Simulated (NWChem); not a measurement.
System: AlH$_{2}$OF$_{3}$; SMILES of its parts O.[F][Al]([F])[F]

NWChem input:

```
start job
memory heap 200 mb stack 900 mb global 1100 mb
geometry units angstroms noautoz
  Al     0.175010    -0.055908    -0.183671
  F      1.790553    -0.423295    -0.156243
  F     -0.899134    -1.306175    -0.436704
  F     -0.266100     1.462765    -0.712410
  O     -0.367221     0.251234     1.662677
  H     -0.721550     1.148009     1.759550
  H     -1.068128    -0.370644     1.910050
end
basis spherical
  Al library def2-svp
  F library def2-svp
  O library def2-svp
  H library def2-svp
end
dft
  xc r2scan
  iterations 150
  mulliken
end
task dft energy
```

Output (shortened):

```
             Northwest Computational Chemistry Package (NWChem) 7.3.0
             --------------------------------------------------------

 C1  symmetry detected

                             Geometry "geometry" -> ""
                             -------------------------

 Output coordinates in angstroms (scale by  1.889725989 to convert to a.u.)

  No.       Tag          Charge          X              Y              Z
 ---- ---------------- ---------- -------------- -------------- --------------
    1 Al                  13.0000     0.00079212    -0.20285923    -0.17739861
    2 F                    9.0000     0.00115425    -1.72331298     0.48133120
    3 F                    9.0000    -1.42603485     0.35529886    -0.83588393
    4 F                    9.0000     1.42769042     0.35896128    -0.83224943
    5 O                    8.0000    -0.00336384     1.05792765     1.30845158
    6 H                    1.0000     0.77813602     1.62902699     1.26109824
    7 H                    1.0000    -0.78681117     1.62619729     1.25869044

 Effective nuclear repulsion energy (a.u.)     250.7357329021

                                 NWChem DFT Module
                                 -----------------

 Summary of "ao basis" -> "ao basis" (spherical)
 ------------------------------------------------------------------------------
       Tag                 Description            Shells   Functions and Types
 ---------------- ------------------------------  ------  ---------------------
 Al                         def2-svp                 8       18   4s3p1d
 F                          def2-svp                 6       14   3s2p1d
 O                          def2-svp                 6       14   3s2p1d
 H                          def2-svp                 3        5   2s1p

            General Information
            -------------------
          SCF calculation type: DFT
          Wavefunction type:  closed shell.
          No. of atoms     :     7
          No. of electrons :    50
           Alpha electrons :    25
            Beta electrons :    25
          Charge           :     0
          Spin multiplicity:     1
          Use of symmetry is: off; symmetry adaption is: off
          Maximum number of iterations: 150
          AO basis - number of functions:    84
                     number of shells:    38
          Convergence on energy requested:  1.00D-06
          Convergence on density requested:  1.00D-05
          Convergence on gradient requested:  5.00D-04

              XC Information
              --------------
                      r^2SCAN Method XC Functional
               r^2SCAN metaGGA Exchange Functional  1.000
                     r^2SCAN Correlation Potential  1.000

             Grid Information
             ----------------
          Grid used for XC integration:  medium
          Radial quadrature: Mura-Knowles
          Angular quadrature: Lebedev.
          Tag              B.-S. Rad. Rad. Pts. Rad. Cut. Ang. Pts.
          ---              ---------- --------- --------- ---------
          Al                  1.25       88           8.0       590
          F                   0.50       49          10.0       434
          O                   0.60       49           7.0       434
          H                   0.35       45          10.0       434
          Grid pruning is: on
          Number of quadrature shells:   374
          Spatial weights used:  Erf1

      Superposition of Atomic Density Guess
      -------------------------------------

 Sum of atomic energies:        -615.35866320

      Non-variational initial energy
      ------------------------------

 Total energy =    -615.922600
 1-e energy   =   -1356.558179
 2-e energy   =     489.899847
 HOMO         =      -0.532415
 LUMO         =      -0.025592

     ---------------------------------------------
      Total Density - Mulliken Population Analysis
     ---------------------------------------------

    Atom       Charge   Shell Charges
 -----------   ------   -------------------------------------------------------
    1 Al  13    11.25   2.00  1.99  0.43  0.01  5.93  0.45  0.16  0.27
    2 F    9     9.67   1.99  1.15  0.79  3.56  2.18  0.00
    3 F    9     9.67   1.99  1.15  0.79  3.56  2.18  0.00
    4 F    9     9.67   1.99  1.15  0.79  3.56  2.18  0.00
    5 O    8     8.46   1.99  1.07  0.58  2.98  1.84  0.00
    6 H    1     0.64   0.51  0.07  0.06
    7 H    1     0.64   0.51  0.07  0.06

   convergence    iter        energy       DeltaE   RMS-Dens  Diis-err
 ---------------- ----- ----------------- --------- --------- ---------
 d= 0,ls=0.0,diis     1   -617.9584926445 -8.69D+02  1.93D-02  1.30D+00
 d= 0,ls=0.0,diis     2   -617.8211505378  1.37D-01  1.09D-02  3.26D+00
 d= 0,ls=0.0,diis     3   -618.0889888806 -2.68D-01  9.41D-04  1.81D-02
 d= 0,ls=0.0,diis     4   -618.0899403195 -9.51D-04  4.62D-04  5.90D-03
 d= 0,ls=0.0,diis     5   -618.0904211109 -4.81D-04  1.10D-04  4.85D-04
  Resetting Diis
 d= 0,ls=0.0,diis     6   -618.0904642723 -4.32D-05  8.46D-06  6.29D-07
 d= 0,ls=0.0,diis     7   -618.0904642694  2.83D-09  1.17D-05  6.90D-07
 d= 0,ls=0.0,diis     8   -618.0904641546  1.15D-07  7.47D-06  2.08D-06

         Total DFT energy =     -618.090464154646
      One electron energy =    -1361.145256538155
           Coulomb energy =      551.759150253411
    Exchange-Corr. energy =      -59.440090771986
 Nuclear repulsion energy =      250.735732902084

 Numeric. integr. density =       49.999993608786

                       DFT Final Molecular Orbital Analysis
                       ------------------------------------

 Vector   23  Occ=2.000000D+00  E=-3.369542D-01
              MO Center= -7.6D-04,  2.4D-01, -7.2D-01, r^2= 2.7D+00
   Bfn.  Coefficient  Atom+Function         Bfn.  Coefficient  Atom+Function
  ----- ------------  ---------------      ----- ------------  ---------------
    38      0.365446  3 F  pz                52     -0.364889  4 F  pz
    41     -0.267135  3 F  pz                55      0.266798  4 F  pz
    51     -0.203584  4 F  py                37      0.202325  3 F  py
    36     -0.160511  3 F  px                50     -0.158962  4 F  px
    22     -0.150746  2 F  px                54      0.144217  4 F  py

 Vector   24  Occ=2.000000D+00  E=-3.304939D-01
              MO Center= -4.3D-03, -8.9D-01,  6.4D-02, r^2= 2.7D+00
   Bfn.  Coefficient  Atom+Function         Bfn.  Coefficient  Atom+Function
  ----- ------------  ---------------      ----- ------------  ---------------
    24      0.490704  2 F  pz                27     -0.346360  2 F  pz
    37     -0.220321  3 F  py                51     -0.218861  4 F  py
    38     -0.164290  3 F  pz                52     -0.161253  4 F  pz
    23      0.159428  2 F  py                40      0.157923  3 F  py
    54      0.156884  4 F  py                66      0.122976  5 O  pz

 Vector   25  Occ=2.000000D+00  E=-3.194468D-01
              MO Center= -2.0D-03, -5.4D-01, -2.7D-01, r^2= 3.1D+00
   Bfn.  Coefficient  Atom+Function         Bfn.  Coefficient  Atom+Function
  ----- ------------  ---------------      ----- ------------  ---------------
    22      0.438165  2 F  px                25     -0.317252  2 F  px
    37     -0.267830  3 F  py                51      0.266168  4 F  py
    40      0.196808  3 F  py                54     -0.195646  4 F  py
    36     -0.168930  3 F  px                50     -0.168822  4 F  px
    38      0.166726  3 F  pz                52     -0.166709  4 F  pz

 Vector   26  Occ=0.000000D+00  E=-2.381897D-02
              MO Center= -2.7D-03,  1.2D+00,  9.0D-01, r^2= 4.1D+00
   Bfn.  Coefficient  Atom+Function         Bfn.  Coefficient  Atom+Function
  ----- ------------  ---------------      ----- ------------  ---------------
    63      0.743542  5 O  s                  4     -0.558435  1 Al s
    76     -0.544462  6 H  s                 81     -0.544268  7 H  s
    62      0.281181  5 O  s                 68      0.192519  5 O  py
    75     -0.184861  6 H  s                 80     -0.184906  7 H  s
    65      0.173861  5 O  py                35      0.129363  3 F  s

 Vector   27  Occ=0.000000D+00  E= 4.221342D-02
              MO Center=  2.3D-03, -3.5D-01, -6.3D-01, r^2= 4.8D+00
   Bfn.  Coefficient  Atom+Function         Bfn.  Coefficient  Atom+Function
  ----- ------------  ---------------      ----- ------------  ---------------
     4      0.927158  1 Al s                 76     -0.356087  6 H  s
    81     -0.355461  7 H  s                 63      0.341872  5 O  s
    13     -0.336510  1 Al pz                12     -0.225138  1 Al py
    21     -0.224208  2 F  s                 35     -0.203939  3 F  s
    49     -0.204270  4 F  s                  2      0.189280  1 Al s

 Vector   28  Occ=0.000000D+00  E= 6.731048D-02
              MO Center= -4.8D-03,  1.7D+00,  1.3D+00, r^2= 2.8D+00
   Bfn.  Coefficient  Atom+Function         Bfn.  Coefficient  Atom+Function
  ----- ------------  ---------------      ----- ------------  ---------------
    76      1.082973  6 H  s                 81     -1.083470  7 H  s
    67     -0.569362  5 O  px                64     -0.418773  5 O  px
    75      0.258071  6 H  s                 80     -0.258211  7 H  s
    11      0.052191  1 Al px                17      0.045700  1 Al d  1
    35      0.045840  3 F  s                 49     -0.045851  4 F  s

     ---------------------------------------------
      Total Density - Mulliken Population Analysis
     ---------------------------------------------

    Atom       Charge   Shell Charges
 -----------   ------   -------------------------------------------------------
    1 Al  13    11.92   2.00  1.98  0.51 -0.05  5.93  0.74  0.32  0.49
    2 F    9     9.42   1.99  1.12  0.81  3.34  2.15  0.00
    3 F    9     9.44   1.99  1.12  0.81  3.35  2.17  0.00
    4 F    9     9.44   1.99  1.12  0.81  3.35  2.17  0.00
    5 O    8     8.25   1.99  1.08  0.58  2.91  1.68  0.01
    6 H    1     0.76   0.65  0.04  0.07
    7 H    1     0.76   0.65  0.04  0.07

     -------------------------------------------
      Total Density - Lowdin Population Analysis
     -------------------------------------------

    Atom       Charge   Shell Charges
 -----------   ------   -------------------------------------------------------
    1 Al  13    12.60   2.00  1.92  0.41  0.14  5.81  0.92  0.53  0.87
    2 F    9     9.24   1.98  1.01  0.77  3.22  2.26  0.00
    3 F    9     9.26   1.98  1.01  0.77  3.22  2.27  0.00
    4 F    9     9.26   1.98  1.01  0.77  3.22  2.27  0.00
    5 O    8     7.92   1.97  0.84  0.54  2.71  1.85  0.02
    6 H    1     0.86   0.54  0.15  0.18
    7 H    1     0.86   0.53  0.15  0.18

     Multipole analysis of the density
     ---------------------------------

     L   x y z        total         alpha         beta         nuclear
     -   - - -        -----         -----         ----         -------
     0   0 0 0     -0.000000    -25.000000    -25.000000     50.000000

     1   1 0 0     -0.003251     -0.001626     -0.001626     -0.000000
     1   0 1 0      1.703980      0.851990      0.851990     -0.000000
     1   0 0 1      1.166572      0.583286      0.583286      0.000000

     2   2 0 0    -26.213492    -80.727627    -80.727627    135.241763
     2   1 1 0     -0.017270      0.005673      0.005673     -0.028615
     2   1 0 1     -0.012398      0.006010      0.006010     -0.024419
     2   0 2 0    -20.958884    -88.705375    -88.705375    156.451867
     2   0 1 1      5.906475     -2.074973     -2.074973     10.056421
     2   0 0 2    -22.906070    -68.388897    -68.388897    113.871725
```

Level: r2SCAN/def2-SVP. Coordinates come from a PBE0/def2-SVP optimisation.
